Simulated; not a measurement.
Results of a calculation; reference values are marked as such.
No XXIX, configuration [Xe] 4f14 5d6.

Level of theory: Dirac Kohn-Sham, PBE, spin-unpolarised, spherical densities, finite nucleus; open shells fill j = l - 1/2 first; Fermi nuclear charge, rms radius 5.9 fm (estimated from 0.836 A^(1/3) + 0.57 fm) (a radial shooting solver on a logarithmic mesh with Libxc functionals).

Energy parts (hartree):
part                       energy
total                 -36446.1444
kinetic                47697.0311
electron-nucleus      -94764.8038
Hartree                11172.3041
exchange-correlation    -550.6759

Orbitals (lengths in bohr, moments of r in powers of bohr; r(max) is where P^2 peaks):
orbital,occ.,eigenvalue (hartree),r(max),small-component weight
1s1/2,2,-5521.623,0.006636,1.63e-01
2s1/2,2,-1097.321,0.04114,3.92e-02
2p1/2,2,-1064.755,0.02831,3.96e-02
2p3/2,4,-826.4032,0.03864,3.18e-02
3s1/2,2,-306.7974,0.1169,1.37e-02
3p1/2,2,-291.4818,0.1074,1.37e-02
3p3/2,4,-235.0186,0.1276,1.14e-02
3d3/2,4,-210.9903,0.09725,1.13e-02
3d5/2,6,-200.3119,0.1024,1.08e-02
4s1/2,2,-102.7432,0.2586,5.21e-03
4p1/2,2,-95.53483,0.2534,5.12e-03
4p3/2,4,-79.90055,0.2910,4.24e-03
4d3/2,4,-68.55935,0.2771,4.03e-03
4d5/2,6,-65.79660,0.2873,3.83e-03
4f5/2,6,-50.91701,0.2378,3.50e-03
4f7/2,8,-50.12882,0.2421,3.42e-03
5s1/2,2,-43.65076,0.5156,1.99e-03
5p1/2,2,-40.51681,0.5227,1.91e-03
5p3/2,4,-35.84102,0.5883,1.63e-03
5d3/2,4,-31.04850,0.6072,1.47e-03
5d5/2,2,-30.25118,0.6248,1.42e-03

The highest occupied level is 5d5/2 at -823.18 eV. For comparison, the ionisation energy in NIST's Atomic Spectra Database is 840 eV (theoretical). In exact Kohn-Sham theory the highest level is minus the ionisation energy, but local and semilocal functionals leave it too shallow, through self-interaction and a potential that decays too fast; potentials with the right tail come closer.

Beside tabulated values, note that spin-unpolarised runs miss the spin-polarisation part of the exchange energy of open shells.

The run behind this needed 0.19 s of wall time on one thread (processor not recorded).
